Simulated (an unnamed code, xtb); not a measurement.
PBE against PBE0 for Cl2H4OSi2 (SMILES O[Si]([SiH3])(Cl)Cl), multiplicity 1. Each level is taken at its own relaxed geometries (xtb for GFN2-xTB; the unnamed code for the rest; where no basis is named, def2-TZVP; DFT functionals carry a dispersion term only where D3 is named).

The structure compared is the lowest at PBE0 among those that both levels reach and that pass the checks made (modes over 15 cm⁻¹, clear bonding, no singlet with degenerate open orbitals and, where defined, T1 under 0.022 for singlets or 0.03 for open shells and <S²> within 0.1 of the pure value). Its geometry at PBE0:

```xyz
9

O     -0.0055    -0.6904    -1.8130
Si     0.3567    -0.7070    -0.2258
Si    -0.5188     1.2105     0.7692
Cl     2.3953    -0.7975     0.0298
Cl    -0.4090    -2.4012     0.6533
H      0.2883    -1.4177    -2.3667
H      0.0790     2.4115     0.1325
H     -0.1772     1.1804     2.2136
H     -1.9939     1.2236     0.5980
```
Charge 0, spin multiplicity 1.

```
quantity                                                     GFN2-xTB    PBE   PBE0  PBE − PBE0
-----------------------------------------------------------  --------  -----  -----  ----------
Cs saddle (mode on H atoms) above the Cs minimum (kcal/mol)         -    1.0    1.0         0.0
mean Cl–Si bond (Å)                                             2.040  2.075  2.057      +0.018
mean O–H bond (Å)                                               0.957  0.972  0.960      +0.012
mean O–Si bond (Å)                                              1.621  1.647  1.628      +0.019
mean Si–H bond (Å)                                              1.465  1.494  1.485      +0.009
mean Si–Si bond (Å)                                             2.306  2.341  2.331      +0.010
highest mode (cm⁻¹)                                              3588   3733   3896        -163
harmonic zero-point energy (kcal/mol)                           25.39  26.08  27.02       -0.94
```

A dash: that level gave no like point that passes the checks.

Energy differences are electronic, without zero-point terms. The ab initio and DFT runs are restricted. Only some starts were tried; other isomers or loose complexes may lie lower. Modes are matched by rank, not by symmetry. 

PBE0 is itself an approximate functional, so these are differences between two approximations. Differences are taken before rounding.
Bonds are judged by distance (1.2 times the sum of covalent radii, 1.32 for bridging hydrogen, 1.5 where pieces are held stiffly; atoms across a flat four-ring of two O, N, S or halogen bridges, and doubly bridged s-block atoms, are not joined).
